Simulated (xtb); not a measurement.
C5H16N3Si, charge -1, singlet, from a rough starting geometry (a state made from the parent by changing its charge); GFN2-xTB run with xtb 6.7.1.

The xtb input:
```
$ xtb mol.xyz --gfn 2 --chrg -1 --opt vtight --json

# file mol.xyz
25

C     -1.22457733     2.72083220    -0.49954980
N     -0.11663373     1.81714452    -0.34183735
Si    -0.14454738     0.37328792     0.37157555
N     -0.91783979    -0.97210160    -0.28544155
C     -2.27767536    -0.70275102    -0.70333672
C     -0.81007531    -2.32189286     0.34024569
N      1.53901306    -0.25123212     0.51541945
C      2.19968786    -0.62883722    -0.82401572
C      2.43779669     0.52673333     1.25161919
H     -1.90928935     2.85207982     0.36050672
H     -1.91994010     2.45000056    -1.31919216
H     -0.88938786     3.66322716    -0.74176597
H     -0.46208615     0.22567035     1.90957396
H     -2.99368285    -0.60562211     0.09187593
H     -2.66404588    -1.47773712    -1.39110069
H     -2.23410142     0.19022905    -1.17236344
H     -1.46817615    -2.42848111     1.21223025
H      0.16224521    -2.47218797     0.55006206
H     -1.08707618    -3.11756238    -0.46827000
H      3.07586036    -1.20115693    -0.56717503
H      1.41673974    -1.28273615    -1.29744634
H      2.43541346     0.19096293    -1.36319659
H      1.99526928     0.80420031     2.10233762
H      2.66875182     1.54558763     0.72918169
H      3.41650723     0.08831783     1.39301737
```

Task: What does xtb print? Leave out banner, timings and long lists.

Result: 
```
   ID    Z sym.   atoms
    1    6 C      1, 5, 6, 8, 9
    2    7 N      2, 4, 7
    3   14 Si     3
    4    1 H      10-25

           -------------------------------------------------
          |                Calculation Setup                |
           -------------------------------------------------

           -------------------------------------------------
          |                 G F N 2 - x T B                 |
           -------------------------------------------------

          ...................................................
          :                      SETUP                      :
          :.................................................:
          :  # basis functions                  58          :
          :  # atomic orbitals                  57          :
          :  # shells                           35          :
          :  # electrons                        56          :
          :  max. iterations                   250          :
          :  Hamiltonian                  GFN2-xTB          :
          :  restarted?                      false          :
          :  GBSA solvation                  false          :
          :  PC potential                    false          :
          :  electronic temp.          300.0000000     K    :
          :  accuracy                    1.0000000          :
          :  -> integral cutoff          0.2500000E+02      :
          :  -> integral neglect         0.1000000E-07      :
          :  -> SCF convergence          0.1000000E-05 Eh   :
          :  -> wf. convergence          0.1000000E-03 e    :
          :  Broyden damping             0.4000000          :
          :  net charge                         -1          :
          :  unpaired electrons                  0          :
          ...................................................

 iter      E             dE          RMSdq      gap      omega  full diag
   1    -29.8693558 -0.298694E+02  0.591E+00    6.35       0.0  T
   2    -29.9616387 -0.922829E-01  0.526E+00    5.23       1.0  T
   3    -29.9662633 -0.462464E-02  0.359E+00    5.79       1.0  T
   4    -29.9414651  0.247982E-01  0.181E+00    5.19       1.0  T
   5    -29.9697234 -0.282583E-01  0.517E-01    5.96       1.0  T
   6    -29.9703480 -0.624603E-03  0.312E-01    5.82       1.0  T
   7    -29.9707070 -0.358925E-03  0.112E-01    5.89       1.0  T
   8    -29.9707762 -0.691955E-04  0.317E-02    5.92       1.0  T
   9    -29.9707761  0.166694E-07  0.157E-02    5.91       1.3  T
  10    -29.9707763 -0.199436E-06  0.570E-03    5.91       3.5  T
  11    -29.9707768 -0.454650E-06  0.980E-04    5.92      20.4  T
  12    -29.9707768 -0.842206E-09  0.281E-04    5.92      71.1  T

   *** convergence criteria satisfied after 12 iterations ***

         :::::::::::::::::::::::::::::::::::::::::::::::::::::
         ::                     SUMMARY                     ::
         :::::::::::::::::::::::::::::::::::::::::::::::::::::
         :: total energy             -29.542013294229 Eh    ::
         :: gradient norm              0.253892249957 Eh/a0 ::
         :: HOMO-LUMO gap              5.917712590211 eV    ::
         ::.................................................::
         :: SCC energy               -29.970580865533 Eh    ::
         :: -> isotropic ES            0.153615540578 Eh    ::
         :: -> anisotropic ES          0.020440944834 Eh    ::
         :: -> anisotropic XC         -0.000385554952 Eh    ::
         :: -> dispersion             -0.022503011141 Eh    ::
         :: repulsion energy           0.428567571304 Eh    ::
         :: add. restraining           0.000000000000 Eh    ::
         :: total charge              -1.000000000000 e     ::
         :::::::::::::::::::::::::::::::::::::::::::::::::::::

      -----------------------------------------------------------
     |                   =====================                   |
[...]
 * total energy  :   -29.5890364 Eh     change       -0.1548966E-05 Eh
 * total energy  :   -29.5890381 Eh     change       -0.1680691E-05 Eh
 * total energy  :   -29.5890395 Eh     change       -0.1345933E-05 Eh
 * total energy  :   -29.5890406 Eh     change       -0.1179589E-05 Eh
 * total energy  :   -29.5890416 Eh     change       -0.9225379E-06 Eh
 * total energy  :   -29.5890424 Eh     change       -0.8662441E-06 Eh
 * total energy  :   -29.5890433 Eh     change       -0.8954480E-06 Eh
 * total energy  :   -29.5890440 Eh     change       -0.6530690E-06 Eh
 * total energy  :   -29.5890444 Eh     change       -0.4385794E-06 Eh
 * total energy  :   -29.5890447 Eh     change       -0.2574775E-06 Eh
 * total energy  :   -29.5890448 Eh     change       -0.1181059E-06 Eh
 * total energy  :   -29.5890448 Eh     change       -0.1412161E-07 Eh
   *** GEOMETRY OPTIMIZATION CONVERGED AFTER 35 ITERATIONS ***
         :: total energy             -29.589044808592 Eh    ::
[...]
    10   1 H        0.923    -0.046     3.986     3.122
    11   1 H        0.922    -0.030     3.629     2.979
    12   1 H        0.923    -0.016     3.350     2.862
    13   1 H        0.897    -0.182     9.590     4.846
    14   1 H        0.922    -0.040     3.849     3.068
    15   1 H        0.923    -0.022     3.477     2.916
    16   1 H        0.925     0.008     2.915     2.670
    17   1 H        0.922    -0.022     3.463     2.910
    18   1 H        0.925     0.028     2.612     2.527
    19   1 H        0.923    -0.021     3.456     2.907
    20   1 H        0.923    -0.030     3.629     2.979
    21   1 H        0.925     0.018     2.766     2.601
    22   1 H        0.923    -0.014     3.321     2.850
    23   1 H        0.925    -0.003     3.116     2.761
    24   1 H        0.923    -0.020     3.439     2.900
    25   1 H        0.923    -0.027     3.574     2.956

 Mol. C6AA /au·bohr⁶  :       6261.706916
 Mol. C8AA /au·bohr⁸  :     148958.281096
 Mol. α(0) /au        :        123.395685

Wiberg/Mayer (AO) data.
largest (>0.10) Wiberg bond orders for each atom

 ---------------------------------------------------------------------------
     #   Z sym  total        # sym  WBO       # sym  WBO       # sym  WBO
 ---------------------------------------------------------------------------
     1   6 C    3.997 --     2 N    1.071    10 H    0.979    12 H    0.976
                            11 H    0.970
     2   7 N    2.990 --     3 Si   1.744     1 C    1.071
     3  14 Si   4.084 --     2 N    1.744    13 H    0.833     4 N    0.831
                             7 N    0.794
     4   7 N    3.142 --     5 C    1.074     6 C    1.054     3 Si   0.831
     5   6 C    3.996 --     4 N    1.074    16 H    0.997    15 H    0.976
                            14 H    0.973
     6   6 C    3.996 --     4 N    1.054    18 H    0.988    19 H    0.977
                            17 H    0.972
     7   7 N    3.110 --     9 C    1.076     8 C    1.064     3 Si   0.794
     8   6 C    3.996 --     7 N    1.064    21 H    0.992    22 H    0.977
                            20 H    0.976
     9   6 C    3.997 --     7 N    1.076    23 H    0.998    24 H    0.978
                            25 H    0.976
    10   1 H    0.998 --     1 C    0.979
    11   1 H    0.999 --     1 C    0.970
    12   1 H    0.999 --     1 C    0.976
    13   1 H    0.967 --     3 Si   0.833
    14   1 H    0.998 --     5 C    0.973
    15   1 H    0.999 --     5 C    0.976
    16   1 H    1.000 --     5 C    0.997
    17   1 H    0.999 --     6 C    0.972
    18   1 H    0.999 --     6 C    0.988
    19   1 H    1.000 --     6 C    0.977
    20   1 H    0.999 --     8 C    0.976
    21   1 H    1.000 --     8 C    0.992
    22   1 H    1.000 --     8 C    0.977
    23   1 H    1.000 --     9 C    0.998
    24   1 H    0.999 --     9 C    0.978
    25   1 H    0.999 --     9 C    0.976
 ---------------------------------------------------------------------------

Topologies differ in total number of bonds
Writing topology from bond orders to xtbtopo.mol

molecular dipole:
                 x           y           z       tot (Debye)
 q only:       -0.036      -0.820      -0.082
   full:       -0.185      -1.419      -0.015       3.637
molecular quadrupole (traceless):
                xx          xy          yy          xz          yz          zz
 q only:       -2.803      -0.077      -3.222      -2.032       1.677       6.025
  q+dip:       -1.109       0.462      -4.788      -2.738       0.630       5.897
   full:        2.988      -0.016      -6.431      -1.401       2.416       3.443

optimized geometry written to: xtbopt.xyz

           -------------------------------------------------
          | TOTAL ENERGY              -29.589044808592 Eh   |
          | GRADIENT NORM               0.000082582676 Eh/α |
          | HOMO-LUMO GAP               5.961722064641 eV   |
           -------------------------------------------------
```
